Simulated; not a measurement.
Digermane + `C=NC(F)O[SiH3]` → `C=N[CH](F)[GeH3]` + `[SiH3][O][GeH3]`  (redistribution)

Computed with an electronic-structure code on PBE0-D4/def2-TZVP structures; ΔE is electronic, products minus reactants. CCSD(T)/CBS adds triple-zeta CCSD(T) − MP2 to the extrapolated MP2 energy (def2 sets, frozen cores). Functionals use def2-TZVPP. For Ge outer-core shells are correlated without core-valence functions, which leaves a few kJ/mol of doubt a bond. Scalar relativity is left out up to krypton. One conformer a species, not always the lowest.

```csv
level,ΔE (kcal/mol)
r2SCAN-D4,1.7
PBE0,3.0
```

What does CCSD(T)/CBS give? (Best estimate.)

Computed: -0.6 kcal/mol. The listed levels differ from it by 2.3, 3.6 kcal/mol.

Largest T1 diagnostic among the species: 0.013.

CCSD(T)/CBS has its own doubt, a few kJ/mol and more with outer-core shells, so smaller differences from it don't rank the levels.

Wall times of runs on species here: PBE0-D4/def2-TZVP vibrational analysis (2 runs), 61 s to 1.8 min each. They ran on 2 threads (processor not recorded). Development build of the program.
